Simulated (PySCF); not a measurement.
C₄H₃F₃O₂.
Structure used (GFN2-xTB), in Å, numbered top down from 1:
```
atom  x, y, z in Å
C1    -2.2415    0.3125   -0.4112
O2    -0.8555    0.2042   -0.7124
C3    -0.0550   -0.0259    0.3191
O4    -0.4049   -0.1465    1.4617
C5     1.3669   -0.1179   -0.1266
F6     1.6051    0.0403   -1.4368
C7     2.3963   -0.3449    0.6952
F8     3.6549   -0.4271    0.3135
F9     2.2908   -0.5162    1.9902
H10   -2.4123    1.1340    0.2870
H11   -2.7413    0.5005   -1.3574
H12   -2.6024   -0.6137    0.0398
```

Structure optimised with GFN2-xTB, isolated species.

Take the most abundant isotopes and a rigid rotor. The values belong to one conformer with, in the numbering `[CH3:1][O:2][C:3](=[O:4])[C:5]([F:6])=[C:7]([F:8])[F:9]`, C1–O2–C3–O4 0°, O2–C3–C5–F6 0°.

Question: What are A, B and C (MHz)?

Answer: Ia = 151.97, Ib = 485.92, Ic = 634.71 u·Å²; 505379 MHz·u·Å²/I gives A = 3326, B = 1040, C = 796.2 MHz.

Question: What kind of rotor is it?

Answer: An asymmetric top. Ray's parameter κ = (2B − A − C)/(A − C) = -0.807; −1 is the prolate and +1 the oblate limit.

Question: Is it planar, by Δ = Ic − Ia − Ib?

Answer: Not planar: Δ = Ic − Ia − Ib = -3.18 u·Å². For a rigid frame Δ = −2 Σ m c², so Σ m c² = 1.59 u·Å² lies off the ab plane, practically all of it from hydrogen. The atom farthest from that plane is 0.89 Å away.

Question: Give the other two planar moments, Paa and Pbb, and the rms extents of the mass along the axes.

Answer: Paa = Σ m a² = (Ib + Ic − Ia)/2 = 484.33 and Pbb = Σ m b² = (Ia + Ic − Ib)/2 = 150.38 u·Å². With the mass M = 140.01 u, the rms extents √(P/M) along a, b and c are 1.86, 1.04, 0.11 Å.

Question: Where do the levels up to J = 2 lie, in MHz?

Answer: Above 0(0,0):
J = 1: 1(0,1) 1836, 1(1,1) 4122, 1(1,0) 4366
J = 2: 2(0,2) 5490, 2(1,2) 7551, 2(1,1) 8282, 2(2,1) 15138, 2(2,0) 15157
Those of J = 1 are B + C, A + C and A + B.

No GFN2-xTB frequencies stand behind this structure, so it isn't proved a minimum. No vibrational averaging or centrifugal distortion is included, and the geometry carries the error of its method.

These are computed values.

The B3LYP/pcJ-1 indirect spin-spin coupling run behind this (12 atoms in its input) needed 66 s of wall time on one thread (processor not recorded).
